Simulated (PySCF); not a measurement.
Several orderings of computed values.

Each SMILES stands for a single optimised conformer of the isolated species, non-relativistic unless stated. Electronic properties by PySCF.

Dipoles, sizes and rotational constants follow the conformer. The torsions of the flexible species, by atom-mapped SMILES:
- `[OH:1][B:2]([OH:3])[C@@:4]12[CH2:5][CH2:6][C@@H:7]1[CH2:8]2`: O1–B2–C4–C5 -172°, H–O1–B2–O3 -2°, H–O3–B2–O1 -1°
- `[OH:1][B:2]([OH:3])[C@@H:4]1[CH2:5][C@@H:6]2[CH2:7][C@H:8]12`: O1–B2–C4–C5 3°, H–O1–B2–O3 0°, H–O3–B2–O1 179°
- `[CH3:1][C:2](=[O:3])/[P:4]=[P:5]\[C:6]([F:7])([F:8])[F:9]`: C1–C2–P4–P5 -103°, P4–P5–C6–F7 166°
- `[CH3:1][C@@H:2]1[CH2:3]/[C:4]1=[CH:5]/[B:6]([OH:7])[OH:8]`: C4–C5–B6–O7 0°, H–O7–B6–C5 180°, H–O8–B6–C5 0°
- `[CH2:1]=[CH:2][CH2:3][C@@H:4]1[CH2:5][O:6][BH:7][O:8]1`: C1–C2–C3–C4 -113°, C2–C3–C4–C5 -67°
- `[CH3:1][C@@H:2]1[CH2:3]/[C:4]1=[CH:5]\[B:6]([OH:7])[OH:8]`: C4–C5–B6–O7 -177°, H–O7–B6–C5 180°, H–O8–B6–C5 0°

Question: Rank by dipole moment, lowest first (B3LYP/def2-SVPD at PBE0-D3(BJ)/def2-SVP geometries).
A. `C[C@@H]1C/C1=C/B(O)O`
B. `CC(=O)/P=P\C(F)(F)F`
C. `[C@@H]12C[C@H]2C[C@H]1B(O)O`
D. `OB(O)[C@@]12CC[C@@H]1C2`

Answer: A (0.83 D), C (1.48 D), D (2.25 D), B (2.91 D).

By how much do the two ends of that ranking differ?

By 2.08 D, between `CC(=O)/P=P\C(F)(F)F` and `C[C@@H]1C/C1=C/B(O)O`.

Question: Rank by static isotropic polarisability, highest first (B3LYP/def2-SVPD at PBE0-D3(BJ)/def2-SVP geometries).
A. `OB(O)[C@@H]1C[C@@H]2C[C@@H]21`
B. `C1(/C[C@H]1C)=C\B(O)O`
C. `CC(=O)/P=P\C(F)(F)F`
D. `C=CC[C@@H]1COBO1`

Answer: C (95.6 au), B (83.9 au), D (79.2 au), A (74.8 au).

Question: Rank by lowest singlet excitation, highest first (TDDFT B3LYP/def2-SVPD at PBE0-D3(BJ)/def2-SVP geometries).
A. `OB(O)[C@@H]1C[C@@H]2C[C@@H]21`
B. `OB(O)[C@@]12CC[C@@H]1C2`
C. `C[C@@H]1C/C1=C/B(O)O`
D. `CC(=O)/P=P\C(F)(F)F`
E. `B1OC[C@@H](CC=C)O1`

Answer: E (6.70 eV), A (6.04 eV), B (5.62 eV), C (5.47 eV), D (2.62 eV).

Question: Rank by lowest triplet excitation (Tamm–Dancoff), lowest first (TDA B3LYP/def2-SVPD at PBE0-D3(BJ)/def2-SVP geometries).
A. `[C@@H]1(B(O)O)C[C@H]2[C@@H]1C2`
B. `C=CC[C@@H]1COBO1`
C. `CC(=O)/P=P\C(F)(F)F`
D. `C[C@@H]1C/C1=C/B(O)O`
E. `OB(O)[C@@]12CC[C@@H]1C2`

Answer: C (2.09 eV), D (3.98 eV), B (4.39 eV), E (5.58 eV), A (5.97 eV).

Question: Rank by vertical ionisation energy, lowest first (ΔSCF B3LYP/def2-SVPD at PBE0-D3(BJ)/def2-SVP geometries).
A. `OB(O)[C@@]12CC[C@@H]1C2`
B. `C=CC[C@@H]1COBO1`
C. `FC(F)(/P=P\C(=O)C)F`
D. `C[C@@H]1C/C1=C/B(O)O`

Answer: A (9.05 eV), C (9.21 eV), D (9.41 eV), B (9.54 eV).

Question: Rank by HOMO–LUMO gap, highest first (B3LYP/def2-SVPD at PBE0-D3(BJ)/def2-SVP geometries).
A. `C[C@@H]1C/C1=C\B(O)O`
B. `CC(=O)/P=P\C(F)(F)F`
C. `OB(O)[C@@]12CC[C@@H]1C2`
D. `OB(O)[C@@H]1C[C@@H]2C[C@@H]21`
E. `C=CC[C@@H]1COBO1`

Answer: E (7.11 eV), D (6.81 eV), A (6.43 eV), C (6.30 eV), B (3.60 eV).

By how much do the two ends of that ranking differ?

By 3.51 eV, between `C=CC[C@@H]1COBO1` and `CC(=O)/P=P\C(F)(F)F`.

Run times: 6 timed runs behind this (TDDFT B3LYP/def2-SVPD; inputs of 12 to 17 atoms) took 2.4 to 9 min of wall time each (median 4.2 min), on one thread of various Arm Neoverse processors. The hosts were shared with other jobs, which can slow a run.
